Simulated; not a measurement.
Species: the einsteinium ion Es20+. Configuration: [Xe] 4f14 5d10 6s1.

All-electron calculation, scalar-relativistic Kohn-Sham, LDA (Slater exchange, Perdew-Wang correlation), spin-polarised, spherical densities, point nucleus; open shells are filled with parallel spins first (spin-orbit coupling, left out, can overturn this in heavy ions). Program: a radial shooting solver on a logarithmic mesh with Libxc functionals.

Energy parts (hartree):
total: -33687.6628
kinetic: 41170.9462
electron-nucleus: -85412.9339
Hartree: 11060.4433
exchange-correlation: -506.1184

Orbitals (lengths in bohr, moments of r in powers of bohr):
\begin{tabular}{lrrr}
orbital & occ. & eigenvalue (hartree) & <r> \\ \hline
1s up & 1 & -5134.675 & 0.01217 \\
1s down & 1 & -5134.668 & 0.01217 \\
2s up & 1 & -1001.384 & 0.05107 \\
2s down & 1 & -1001.381 & 0.05107 \\
2p up & 3 & -810.1151 & 0.04874 \\
2p down & 3 & -810.1118 & 0.04874 \\
3s up & 1 & -270.8591 & 0.1321 \\
3s down & 1 & -270.8556 & 0.1321 \\
3p up & 3 & -218.7241 & 0.1382 \\
3p down & 3 & -218.7206 & 0.1382 \\
3d up & 5 & -178.9038 & 0.1262 \\
3d down & 5 & -178.9004 & 0.1262 \\
4s up & 1 & -83.69035 & 0.2834 \\
4s down & 1 & -83.68543 & 0.2834 \\
4p up & 3 & -66.69008 & 0.3088 \\
4p down & 3 & -66.68465 & 0.3088 \\
4d up & 5 & -51.51528 & 0.3187 \\
4d down & 5 & -51.50947 & 0.3187 \\
4f up & 7 & -36.11592 & 0.3078 \\
4f down & 7 & -36.11023 & 0.3078 \\
5s up & 1 & -31.09789 & 0.5665 \\
5s down & 1 & -31.08626 & 0.5663 \\
5p up & 3 & -25.43819 & 0.6331 \\
5p down & 3 & -25.42238 & 0.6325 \\
5d up & 5 & -19.94902 & 0.7035 \\
5d down & 5 & -19.92504 & 0.7023 \\
6s up & 1 & -15.37196 & 1.036 \\
6s down & 0 & -15.30065 & 1.035 \\
\end{tabular}

The highest occupied level is 6s up at -418.29 eV. For comparison, the ionisation energy in NIST's Atomic Spectra Database is 421 eV (theoretical). In exact Kohn-Sham theory the highest level is minus the ionisation energy, but local and semilocal functionals leave it too shallow, through self-interaction and a potential that decays too fast; potentials with the right tail come closer. Spin moment in Bohr magnetons: 1. The density falls to 0.001 e/bohr^3 at r = 1.89 bohr.

The calculation behind this took 0.31 s on one thread (processor not recorded).
